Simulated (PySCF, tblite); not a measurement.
Isomers of C5H9FO2Si. Level: GFN2-xTB in tblite, geometry and Hessian alike; calculated harmonic values, unscaled, isolated species. This tight-binding method is rough: wavenumbers can miss measured ones by several per cent, in bad cases by 10 to 20. Modes of hydrogen on silicon can be 10 to 20 % off. One conformer each.

Electronic energies: PBE0/pcSseg-1 single points on the GFN2-xTB geometries (PySCF, gas phase).

```tsv
SMILES	electronic energy, lowest = 0 (kcal/mol)
O=C/C=C(\CCF)[SiH2]O	3.0
CC(=O)C[SiH2]O/C=C/F	7.1
F[C@H]1C=C(O[SiH3])COC1	15.8
C/C(=C/C=O)O[SiH2]CF	8.6
C=C(C)[SiH2][C@H](F)C(=O)O	11.8
O=C1CO[C@@H](CCF)[SiH2]1	27.8
C=C1[C@@H](OC)[C@@H]1O[SiH2]F	10.6
CO[Si@H]1CC(CO)=C1F	18.2
C=C1[C@@H](CO)[C@@H]1O[SiH2]F	0.0
```

**Question.** How do GFN2-xTB zero-point energies change the relative energies?

**Answer.** 
```tsv
SMILES	ZPE (kcal/mol)	of it from modes above 1550 cm⁻¹	electronic (kcal/mol)	with ZPE, lowest = 0 (kcal/mol)	lowest mode (cm⁻¹)	rings
C=C1[C@@H](CO)[C@@H]1O[SiH2]F	81.3	40.4	0.0	0.0	22	1
O=C/C=C(\CCF)[SiH2]O	80.6	41.9	3.0	2.3	35	0
CC(=O)C[SiH2]O/C=C/F	80.3	41.9	7.1	6.1	34	0
C/C(=C/C=O)O[SiH2]CF	80.0	41.2	8.6	7.3	32	0
C=C1[C@@H](OC)[C@@H]1O[SiH2]F	80.9	39.5	10.6	10.2	21	1
C=C(C)[SiH2][C@H](F)C(=O)O	80.4	42.3	11.8	10.8	29	0
F[C@H]1C=C(O[SiH3])COC1	80.9	37.5	15.8	15.3	21	1
CO[Si@H]1CC(CO)=C1F	82.6	40.3	18.2	19.4	44	1
O=C1CO[C@@H](CCF)[SiH2]1	82.0	38.5	27.8	28.4	61	1
```

The zero-point energies span 2.6 kcal/mol, from `C/C(=C/C=O)O[SiH2]CF` to `CO[Si@H]1CC(CO)=C1F`. The order is unchanged.

**Question.** And how do the electronic energies of GFN2-xTB itself compare?

**Answer.** `C=C1[C@@H](CO)[C@@H]1O[SiH2]F` 0.0; `O=C/C=C(\CCF)[SiH2]O` 32.3; `CC(=O)C[SiH2]O/C=C/F` 23.2; `C/C(=C/C=O)O[SiH2]CF` 26.0; `C=C1[C@@H](OC)[C@@H]1O[SiH2]F` 2.6; `C=C(C)[SiH2][C@H](F)C(=O)O` 53.3; `F[C@H]1C=C(O[SiH3])COC1` 5.0; `CO[Si@H]1CC(CO)=C1F` 46.9; `O=C1CO[C@@H](CCF)[SiH2]1` 53.7 kcal/mol, lowest = 0. Against the energies above, taken from the same isomer `C=C1[C@@H](CO)[C@@H]1O[SiH2]F`, the largest difference is 41.5 kcal/mol.

**Question.** What do entropy and thermal enthalpy add at 298.15 K and 1 bar (rigid rotor, harmonic oscillator, one conformer each)?

**Answer.** 
```tsv
SMILES	point group	symmetry number	S (cal/(mol K))	H − H(0) (kcal/mol)	ZPE + H − H(0) − TS (kcal/mol)
O=C/C=C(\CCF)[SiH2]O	C1	1	106.9	7.75	56.5
CC(=O)C[SiH2]O/C=C/F	C1	1	110.7	7.98	55.3
C=C(C)[SiH2][C@H](F)C(=O)O	C1	1	107.9	7.86	56.1
CO[Si@H]1CC(CO)=C1F	C1	1	106.0	7.73	58.7
O=C1CO[C@@H](CCF)[SiH2]1	C1	1	98.7	6.91	59.5
```

Not tabulated: `C=C1[C@@H](CO)[C@@H]1O[SiH2]F` (lowest mode only 22 cm⁻¹); `C/C(=C/C=O)O[SiH2]CF` (point group not settled); `C=C1[C@@H](OC)[C@@H]1O[SiH2]F` (lowest mode only 21 cm⁻¹); `F[C@H]1C=C(O[SiH3])COC1` (lowest mode only 21 cm⁻¹).

Wall time of the runs with 18 atoms in the input: PBE0/pcSseg-1 NMR shielding in PySCF (9 runs), 34 to 79 s each. They ran on one thread of various Arm Neoverse processors. The hosts were shared with other jobs.
